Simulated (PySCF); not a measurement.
Isomers of C5H7FNP, one conformer each; single-point electronic energies without zero-point terms and without any empirical dispersion term.

All values: PBE0/pcSseg-1 (PySCF, non-relativistic), each on one gas-phase PBE0-D3(BJ)/def2-SVP geometry that isn't relaxed in the solvent. The solvent is an IEF-PCM continuum (van der Waals radii × 1.2). The model holds no explicit solvent molecules, cavitation or dispersion.

| isomer | relative energy, gas (kcal/mol) | dipole (D) |
| --- | --- | --- |
| `CCn1cpc(F)c1` | 0.0 | 4.90 |
| `C#C/P=C(\F)N(C)C` | 54.7 | 4.56 |

Task: How do the relative energies look in chloroform (ε = 4.711)?

Result: 
| isomer | relative energy, solvent (kcal/mol) | E(solvent) − E(gas) (kcal/mol) | dipole in solvent (D) |
| --- | --- | --- | --- |
| `CCn1cpc(F)c1` | 0.0 | -4.2 | 6.09 |
| `C#C/P=C(\F)N(C)C` | 53.2 | -5.8 | 5.94 |

The order is unchanged. Conformers: `[CH3:1][CH2:2][n:3]1[cH:4][p:5][c:6]([F:7])[cH:8]1` with C1–C2–N3–C4 -92°. `C#C/P=C(\F)N(C)C` gains most from the continuum, while `CCn1cpc(F)c1` has the largest gas-phase dipole. The gains span 1.6 kcal/mol, the gas-phase energies 54.7 kcal/mol.

Time and hardware: 4 timed runs behind this (PBE0/pcSseg-1 NMR shielding; inputs of 15 atoms) needed 28 to 59 s of wall time each, on one thread of Arm Neoverse N1 or Arm Neoverse V1. The hosts were shared with other jobs, which can slow a run.
